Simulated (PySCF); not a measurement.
Computed vibrations of [Gd(OCH3)2]+

[Gd(OCH3)2]+ (singlet in the valence; each metal's 4f electrons, 7 of them, lie in its core potential, out of spins and levels). PySCF 2.14.0, RKS PBE0, Gd lcecp-1-SVP with ECP53, O def2-SVP, C def2-SVP, H def2-SVP; non-relativistic Hamiltonian with scalar-relativistic core potentials where named; density fitting; no spin-orbit coupling. Central differences of gradients.

```xyz
11

Gd    0.0000    0.0000   -0.4682
O     1.6183   -0.0085    0.6675
C     2.5769   -0.0091    1.6940
H     3.5706    0.2302    1.2843
H     2.3221    0.7381    2.4620
H     2.6245   -0.9999    2.1726
O    -1.6183    0.0085    0.6675
C    -2.5769    0.0091    1.6940
H    -3.5706   -0.2302    1.2843
H    -2.3221   -0.7381    2.4620
H    -2.6245    0.9999    2.1726
```

Run from Python with OMP_NUM_THREADS=2. Where DIIS fails, smearing, a level shift and second-order steps follow.
It took 2.8 min on 2 threads of Arm Neoverse V1 (shared host).

**Question.** What are the harmonic wavenumbers and infrared intensities?

**Answer.** Modes are labelled in C2; negative numbers are unstable modes, those under 60 cm⁻¹ near the noise; a finer grid moves soft modes by up to 10 cm⁻¹.
| cm⁻¹ | km/mol | symmetry |
| --- | --- | --- |
| -37 | – | b |
| -37 | – | a |
| 60 | 0.1 | a |
| 164 | 23.8 | b |
| 180 | 0.0 | a |
| 217 | 74.5 | b |
| 252 | 31.4 | a |
| 493 | 109.9 | b |
| 498 | 8.4 | a |
| 1164 | 113.9 | b |
| 1168 | 10.7 | a |
| 1168 | 6.4 | b |
| 1169 | 4.3 | a |
| 1175 | 409.9 | b |
| 1207 | 218.8 | a |
| 1463 | 15.8 | b |
| 1464 | 0.0 | a |
| 1466 | 3.8 | b |
| 1467 | 10.3 | a |
| 1469 | 22.6 | b |
| 1469 | 1.8 | a |
| 3046 | 45.1 | b |
| 3047 | 27.4 | a |
| 3151 | 19.1 | b |
| 3151 | 0.5 | a |
| 3153 | 10.0 | b |
| 3153 | 8.3 | a |

**Question.** Is this a minimum?

**Answer.** Probably not: 2 unstable, though so soft as to be near the noise; the lowest moves the atoms so:
```
Gd   0.00 -0.01  0.00
O    0.00  0.01  0.00
C    0.00  0.02  0.00
H   -0.07  0.42  0.07
H   -0.22 -0.26  0.20
H    0.29 -0.09 -0.26
O    0.00  0.01  0.00
C    0.00  0.02  0.00
H   -0.07  0.42 -0.07
H   -0.22 -0.26 -0.20
H    0.29 -0.09  0.26
```

An lcecp potential fixes the number of 4f electrons, so in runs with it no electron can move into or out of that shell.
